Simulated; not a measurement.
Start from `C[O][SnH]([F])[O]C` and change one atom or group to get `C[O][SnH]([NH2])[O]C`.

PBE0-D4/def2-TZVP geometries, multiplicity 1. Each molecule was computed in one conformer, which needn't be the lowest.

Elements past krypton have def2 core potentials.

| property | `C[O][SnH]([F])[O]C` |
| --- | --- |
| HOMO–LUMO gap (ωB97M-V/def2-TZVPP) / eV | 11.44 |
| size of the dipole moment (PBE/def2-TZVPP) / D | 1.28 |
| HOMO energy (PBE/def2-TZVPP) / eV | -6.49 |
| HOMO–LUMO gap (PBE0/def2-TZVPP) / eV | 7.01 |
| HOMO energy (B3LYP/def2-TZVPP) / eV | -7.85 |
| HOMO–LUMO gap (PBE/def2-TZVPP) / eV | 4.39 |

Q: Give the same properties after the change, and the shifts. (Best estimate.)

A: the program gave:
```
                                      property  `C[O][SnH]([NH2])[O]C`  shift
       HOMO–LUMO gap (ωB97M-V/def2-TZVPP) / eV                   11.30  -0.14
size of the dipole moment (PBE/def2-TZVPP) / D                    1.41   0.13
             HOMO energy (PBE/def2-TZVPP) / eV                   -5.98   0.51
          HOMO–LUMO gap (PBE0/def2-TZVPP) / eV                    7.16   0.15
           HOMO energy (B3LYP/def2-TZVPP) / eV                   -7.31   0.54
           HOMO–LUMO gap (PBE/def2-TZVPP) / eV                    4.59   0.20
```

With PBE0 the HOMO rises by 0.54 eV and the LUMO rises by 0.69 eV, so the gap widens by about 0.15 eV. PBE moves the HOMO by 0.51 eV and ωB97M-V by 0.58 eV. Dipoles are sizes alone; their direction can turn.

B3LYP here is the variant with VWN-RPA as its local correlation; programs differ in this.

Positive LUMOs are unbound, so they and the gaps depend on the basis.

Wall-clock times of runs on species here (13 to 15 atoms): PBE0-D4/def2-TZVPP single point (2 runs), 4.4 to 6 s each; wB97M-V/def2-TZVPP single point (2 runs), 6.5 to 7.5 s each; PBE0-D4/def2-TZVP relaxation (2 runs), 36 to 56 s each. They ran on one NVIDIA H100 GPU, with 2 threads of AMD EPYC 7R13. The hosts and some GPUs were shared, and the program was a development build.
